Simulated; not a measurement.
Isolated molecules relaxed with PBE0-D4/def2-TZVP; ΔE leaves out vibrations. CCSD(T)/CBS adds triple-zeta CCSD(T) − MP2 to the extrapolated MP2 energy (def2 sets, frozen cores). Elements past krypton have def2 core potentials. For I outer-core shells are correlated without core-valence functions, which leaves a few kJ/mol of doubt a bond. One conformer a species, not always the lowest.

`C=C[Si@@H](O)[Si@@H](O)F` + HI → `C=C[SiH](O)I` + `O[SiH2]F`  (cleavage of the Si–Si bond)

| level | ΔE (kJ/mol) |
| --- | --- |
| MP2/def2-QZVPP | -134.1 |
| HF/CBS(def2) | -128.7 |

What does CCSD(T)/CBS give? (Best estimate.)

The program gave: -120.0 kJ/mol. The listed levels differ from it by -14.1, -8.7 kJ/mol.

Largest T1 diagnostic among the species: 0.012.

From PBE to PBE0 (25 % exact exchange), in def2-TZVPP and without D4, ΔE moves by −7.5 kJ/mol.

CCSD(T)/CBS has its own doubt, a few kJ/mol and more with outer-core shells, so smaller differences from it don't rank the levels.

Wall times of runs on species here: PBE0-D4/def2-TZVP vibrational analysis (3 runs), 3.6 s to 2.5 min each. They ran on 2 to 4 threads of Arm Neoverse V2 (where recorded). Some shared hosts; development build.
